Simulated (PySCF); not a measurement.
Exercise with solution: oscillator strength and radiative lifetime

In(Cl)2(OH)(SH2) (Cl₂H₃InOS), SMILES S.[Cl][In]([Cl])[OH] (of its parts, which are bonded in the computed structure), neutral, multiplicity 1.

The structure is a stationary point at B3LYP-D3(BJ)/def2-SVP. The structure was generated by enumeration; whether it is a known compound was not checked. The def2 effective core potentials stand for the cores of In; spin–orbit coupling is left out. One conformer was computed; it need not be the lowest.

TDDFT-PBE/def2-SVPD (PySCF) puts the first singlet state with f over 0.02 at 4.47 eV (vertical), with the transition dipole (-0.093, -0.090, 0.477) in atomic units.

Q: Find the oscillator strength, the wavelength and the radiative lifetime that this transition would have in vacuum if emission retraced absorption.

A: 
|μ|² = 0.2443 au, so |μ| = 1.26 D. ΔE = 4.47/27.211 = 0.1643 hartree. f = (2/3) ΔE |μ|² = 0.027 (the program prints 0.027).
λ = 1239.84/4.47 = 277 nm; ν = 36053 cm⁻¹.
Einstein's coefficient A = 0.6670 ν² f s⁻¹ (ν in cm⁻¹) = 2.3e7 s⁻¹, so τ = 1/A = 43 ns. This state is S2; the lower singlet has f = 0.010. The figure is the radiative limit of this one transition; relaxation, internal conversion, crossing to triplets and a medium change what is measured.
